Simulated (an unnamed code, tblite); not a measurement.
Removing an electron: GaEt2Br (C₄H₁₀BrGa). Total charge 0; singlet. Geometry: r2SCAN-D4/def2-SVP. The unnamed code, gas phase; energy differences of separate SCF runs; the oxidised species was run as a doublet alone.

```tsv
atom	x (Å)	y (Å)	z (Å)
Ga1	0.087	0.131	0.072
C2	-1.150	0.661	-1.365
C3	-1.394	2.161	-1.525
H4	-2.096	0.115	-1.191
H5	-0.738	0.225	-2.296
H6	-2.081	2.373	-2.362
H7	-1.833	2.601	-0.615
H8	-0.456	2.707	-1.716
C9	0.545	-1.654	0.766
C10	1.662	-1.706	1.806
H11	0.783	-2.285	-0.111
H12	-0.395	-2.075	1.171
H13	1.844	-2.736	2.155
H14	2.612	-1.319	1.404
H15	1.423	-1.092	2.689
Br16	1.188	1.894	1.118
```

The xTB rows come from tblite.

**Question.** Estimate orbital energies and vertical ionisation energies at: GFN1-xTB; GFN2-xTB; PBE-D4/def2-TZVP; B97M-V/def2-TZVP; PBE0-D4/def2-TZVP.

**Answer.** 
```csv
level,−HOMO (eV),vertical IE (eV),−LUMO (eV),HOMO–LUMO gap (eV)
GFN1-xTB,10.63,13.24,5.38,5.25
GFN2-xTB,10.65,13.14,6.39,4.26
PBE-D4/def2-TZVP,6.14,8.69,1.73,4.40
B97M-V/def2-TZVP,6.46,8.92,1.66,4.81
PBE0-D4/def2-TZVP,7.32,9.07,0.95,6.38
```

Relaxing the oxidised species (r2SCAN-D4/def2-SVP) changes its energy by -0.38 eV at PBE-D4/def2-TZVP, so the adiabatic ionisation energy to this nearest minimum is 8.32 eV. At PBE0-D4/def2-TZVP it is 8.57 eV.   Raw xTB energy differences between charge states are shifted by several eV; the methods need an empirical correction for them.

The unnamed code was a development build.
